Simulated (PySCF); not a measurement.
**Electric field gradients and quadrupole coupling constants**

C5H7NSSi.
Structure used (GFN2-xTB), in Å, numbered top down from 1:
```xyz
15
C5H7NSSi angstrom
C     -3.3681    0.1360    0.9075
S     -2.3804   -0.2801   -0.5590
Si    -0.4235    0.1162    0.2129
C      0.7519   -0.2834   -1.2384
C      2.1068   -0.0592   -0.8555
C      3.2404    0.1459   -0.4875
C      4.5237    0.3673   -0.0978
N      5.6077    0.5560    0.2373
H     -3.2088    1.1767    1.1701
H     -4.4077   -0.0259    0.6432
H     -3.0889   -0.5123    1.7316
H     -0.3285    1.5221    0.6006
H     -0.1657   -0.7558    1.3569
H      0.5085    0.3440   -2.0987
H      0.6280   -1.3245   -1.5452
```

Field gradients from the PBE0/pcSseg-1 density (PySCF, non-relativistic), principal values in atomic units, ordered |Vxx| ≤ |Vyy| ≤ |Vzz|:

| atom | Vxx | Vyy | Vzz |
| --- | --- | --- | --- |
| S2 | 0.2346 | 2.1149 | -2.3495 |
| N8 | 0.4621 | 0.4977 | -0.9598 |

**Question.** Find the asymmetry η = (Vxx − Vyy)/Vzz and the couplings χ = eQV/h (234.96 MHz × Q in barn × V in au), with Q(33S) = −0.0678 b, Q(14N) = 0.02044 b.

**Answer.** 
```tsv
atom	environment	nucleus	η	χzz (MHz)	χxx (MHz)	χyy (MHz)
S2	sulfur bonded to C and Si	33S	0.80	37.43	-3.74	-33.69
N8	nitrile nitrogen	14N	0.04	-4.610	2.219	2.390
```

The gradient is axial or nearly so (η below 0.05) at N8. The tensor is traceless: Vxx + Vyy + Vzz = 0.

**Question.** What is Vzz at S2 in SI units (1 au = 9.71736 × 10²¹ V/m²)?

**Answer.** -2.3495 au = -22.831 × 10²¹ V/m².

**Question.** And the gradient at the other heavy atoms, for which no coupling is worked out here?

**Answer.** 
```tsv
atom	environment	Vzz (au)	η
C1	S-methyl carbon	0.309	0.02
Si3	SiH2 silicon	0.438	0.76
C4	sp3 carbon bound to silicon	0.141	0.23
C5	alkyne carbon	-0.341	0.09
C6	alkyne carbon	-0.112	0.40
C7	nitrile carbon	-0.309	0.01
```

Were the hydrogens deuterons (Q(2H) = 0.00286 b), χzz would run from 108 kHz (H12 and H13) to 213 kHz (H10).

One conformer (not necessarily the lowest) at the GFN2-xTB geometry, without solvent, vibrations or thermal averaging. GFN2-xTB bond lengths can be off by several hundredths of an ångström, more for odd bonds, and the gradients follow them. With a basis this small, the couplings can be 20 % off.

Cost: the PBE0/pcSseg-1 NMR shielding run behind this (15 atoms in its input) took 39 s of wall time on one thread of Arm Neoverse V1, with a peak memory of 0.89 GiB. The host was shared with other jobs.
